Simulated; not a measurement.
Species: the platinum ion Pt4+. Configuration: [Kr] 4d10 4f14 5p6 5d6 5f2 (not the ground configuration). Calculated with a radial shooting solver on a logarithmic mesh with Libxc functionals: Dirac Kohn-Sham, AM05, spin-unpolarised, spherical densities, finite nucleus; open shells fill j = l - 1/2 first; Fermi nuclear charge, rms radius 5.427 fm.

Normalised radial functions P(r) = r R(r) (large component), r in bohr:

```
   r/bohr * 5d5/2, o 6p1/2 (the largest magnitude, 0.977, reaches the edge; | marks zero, & curves that meet)
 0.001365                             &
 0.001589                             &
  0.00185                             &
 0.002154                             &
 0.002507                             &
 0.002919                             &
 0.003398                             &
 0.003924                             &
 0.004568                             *o
 0.005318                             *o
 0.006191                             *o
 0.007208                             *o
 0.008391                             *o
 0.009768                             *o
  0.01137                             * o
  0.01313                             * o
  0.01529                             * o
   0.0178                             *  o
  0.02072                             |* o
  0.02412                             |* o
  0.02808                             |*  o
  0.03269                             | * o
  0.03806                             |  *o
  0.04395                             |  &
  0.05117                             | o *
  0.05957                             |o    *
  0.06935                             o      *
  0.08073                           o |       *
  0.09398                          o  |        *
   0.1094                        o    |        *
   0.1274                        o    |        *
   0.1471                        o    |      *
   0.1713                          o  |   *
   0.1994                             &
   0.2321                        *    |  o
   0.2702                    *        |     o
   0.3145                *            |      o
   0.3662               *             |      o
   0.4263                 *           |   o
   0.4923                      *     o|
   0.5731                       o     *
   0.6672                   o         |       *
   0.7768                 o           |               *
   0.9043                   o         |                      *
    1.053                        o    |                         *
    1.226                             | o                        *
    1.427                             |         o              *
    1.648                             |               o    *
    1.918                             |               *    o
    2.233                             |          *          o
      2.6                             |     *            o
    3.026                             |  *           o
    3.523                             |*        o
    4.102                             |*    o
    4.775                             *  o
    5.514                             *o
     6.42                             &
    7.474                             &
      8.7                             &
```

5d5/2: eigenvalue -63.786 eV, 2 radial nodes at r = 0.198, 0.574 bohr, <r> = 1.35 bohr, 90 % of the charge inside 1.99 bohr. 6p1/2 (empty): eigenvalue -39.835 eV, 4 radial nodes at r = 0.0680, 0.200, 0.481, 1.18 bohr, <r> = 2.34 bohr, 90 % of the charge inside 3.33 bohr.

Run time: the run behind this took 0.17 s (wall time) on one thread of Arm Neoverse V2. The host was shared with other jobs.
